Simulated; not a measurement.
Q: The mean radii <r> (bohr) of the occupied orbitals of an atom or ion are listed with their occupations. Calculated with a radial shooting solver on a logarithmic mesh with Libxc functionals: scalar-relativistic Kohn-Sham, B86b exchange with PBE correlation, spin-unpolarised, spherical densities, finite nucleus; Fermi nuclear charge, rms radius of each element as measured or else 0.836 A^(1/3) + 0.57 fm.

orbital  occ.      <r>
1s          2  0.01142
2s          2  0.04790
2p          6  0.04633
3s          2   0.1241
3p          6   0.1312
3d         10   0.1201
4s          2   0.2658
4p          6   0.2917
4d         10   0.3012
4f         14   0.2897
5s          2   0.5354
5p          6   0.6104
5d         10   0.7020
6s          2    1.171
6p          6    1.485
5f         14   0.9816

Name the element and its charge.

A: Z = 103, lawrencium, charge +3: Lr3+ in [Rn] 5f14. The 1s radius gives Z: for a bare nucleus <r> = (2 gamma + 1)/(2Z) with gamma = sqrt(1 - (Z/c)^2), 0.01126 bohr for Z = 103, and screening makes it slightly larger (0.01142 here). The occupations add up to 100, and the charge is Z minus that.

Cost: the run behind this took 0.25 s of wall time on one thread (processor not recorded).
